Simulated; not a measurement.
Reactions of `BO[SiH2]S`.

Program: an electronic-structure code. Geometries: PBE0-D4/def2-TZVP. ΔE: electronic, gas phase. CBS: MP2 limit from def2 TZ/QZ plus the TZ coupled-cluster correction, frozen cores. This one scheme is used for every species. DFT in def2-TZVPP. Elements past krypton have def2 core potentials. For Se, Sn outer-core shells are correlated without core-valence functions, which leaves a few kJ/mol of doubt a bond. Scalar relativity is left out up to krypton. Each species was taken in one conformer, which may not be the lowest.

```tsv
reaction	r2SCAN-D4 (kJ/mol)	CCSD(T)/CBS(def2) (kJ/mol)
`BO[SiH2]S` + `CSCN` → `BO[SiH2]C` + `NCSS`	29	34
`BO[SiH2]S` + `O[Si](O)(O)O` → `BO[Si](O)(O)O` + `O[SiH2]S`	3	5
`BO[SiH2]S` + H₂Se → `S[SiH2][SeH]` + `BO`	25	26
`BO[SiH2]S` + `CC(N)F` → `BNC(C)F` + `O[SiH2]S`	-7	-6
`BO[SiH2]S` + `[OH][SnH3]` → `[BH2][SnH2][OH]` + `O[SiH2]S`	148	143
`BO[SiH2]S` + `OCS` → `OCS[SiH2]S` + `BO`	7	15
`BO[SiH2]S` + `C=N` → `C=N[SiH2]S` + `BO`	47	51
`BO[SiH2]S` + `[OH][AlH2]` → `[AlH2][O][SiH2]S` + `BO`	-32	-31
`BO[SiH2]S` + `CSB(C)N` → `BO[SiH2]SC` + `CB(N)S`	0	1
`BO[SiH2]S` + `BOCF` → `FCOB[SiH2]S` + `BO`	109	114
```

Largest T1 diagnostic: 0.014, for `BO`.

Wall-clock times of runs on species here: PBE0-D4/def2-TZVP vibrational analysis (21 runs), 4.5 s to 4.1 min each. They ran on 2 to 4 threads of various AMD EPYC, Arm Neoverse and Intel Xeon processors (where recorded). Some shared hosts; development build.
